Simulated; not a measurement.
The numbers below are computed, except where a source is named.
Tc+, 42 electrons, occupied as [Kr] 4d5 5s1. Level of theory: Dirac Kohn-Sham, PBEsol, spin-unpolarised, spherical densities, finite nucleus; open shells fill j = l - 1/2 first; Fermi nuclear charge, rms radius 4.4112 fm (a radial shooting solver on a logarithmic mesh with Libxc functionals).

Normalised radial functions P(r) = r R(r) (large component), r in bohr:

r,4p3/2,5s1/2,5p1/2
0.003265,0.0038,0.0338,0.0018
0.003801,0.0050,0.0380,0.0023
0.004389,0.0066,0.0424,0.0029
0.005069,0.0087,0.0471,0.0036
0.005901,0.0115,0.0523,0.0046
0.006815,0.0150,0.0574,0.0058
0.007934,0.0197,0.0627,0.0073
0.009163,0.0255,0.0676,0.0092
0.01067,0.0334,0.0723,0.0118
0.01232,0.0428,0.0759,0.0147
0.01434,0.0553,0.0785,0.0186
0.01656,0.0700,0.0792,0.0231
0.01913,0.0880,0.0777,0.0285
0.02227,0.1109,0.0730,0.0354
0.02572,0.1366,0.0650,0.0429
0.02994,0.1681,0.0521,0.0521
0.03458,0.2014,0.0353,0.0616
0.04025,0.2394,0.0127,0.0722
0.04649,0.2759,-0.0129,0.0822
0.05412,0.3120,-0.0430,0.0917
0.0625,0.3396,-0.0723,0.0985
0.07218,0.3553,-0.0994,0.1014
0.08403,0.3522,-0.1213,0.0986
0.09705,0.3239,-0.1312,0.0883
0.113,0.2610,-0.1253,0.0680
0.1305,0.1670,-0.1011,0.0390
0.1519,0.0333,-0.0551,-0.0008
0.1754,-0.1175,0.0047,-0.0444
0.2042,-0.2844,0.0766,-0.0911
0.2358,-0.4262,0.1407,-0.1287
0.2724,-0.5245,0.1865,-0.1519
0.3171,-0.5521,0.1998,-0.1525
0.3662,-0.4864,0.1694,-0.1255
0.4263,-0.3142,0.0908,-0.0675
0.4923,-0.0673,-0.0175,0.0096
0.5732,0.2469,-0.1449,0.1014
0.6619,0.5492,-0.2499,0.1820
0.7706,0.8197,-0.3134,0.2413
0.89,0.9877,-0.3074,0.2577
1.028,1.0463,-0.2291,0.2266
1.197,0.9916,-0.0779,0.1423
1.382,0.8545,0.1062,0.0232
1.609,0.6618,0.3090,-0.1267
1.858,0.4732,0.4769,-0.2723
2.163,0.2999,0.6016,-0.4100
2.498,0.1757,0.6556,-0.5092
2.908,0.0886,0.6421,-0.5682
3.358,0.0408,0.5713,-0.5744
3.878,0.0162,0.4627,-0.5339
4.515,0.0052,0.3337,-0.4524
5.214,0.0014,0.2208,-0.3551
6.07,0.0003,0.1263,-0.2489
7.011,0.0001,0.0651,-0.1594
8.161,0.0000,0.0276,-0.0875
9.426,0.0000,0.0103,-0.0433
10.97,0.0000,0.0030,-0.0175
12.67,0.0000,0.0007,-0.0063

4p3/2: eigenvalue -51.830 eV, 2 radial nodes at r = 0.157, 0.509 bohr, <r> = 1.18 bohr, 90 % of the charge inside 1.75 bohr. 5s1/2: eigenvalue -11.406 eV, 4 radial nodes at r = 0.0433, 0.174, 0.482, 1.27 bohr, <r> = 3.02 bohr, 90 % of the charge inside 4.43 bohr. 5p1/2 (empty): eigenvalue -6.984 eV, 3 radial nodes at r = 0.151, 0.484, 1.42 bohr, <r> = 3.76 bohr, 90 % of the charge inside 5.59 bohr.

Timing: the run behind this took 0.14 s of wall time on one thread (processor not recorded).
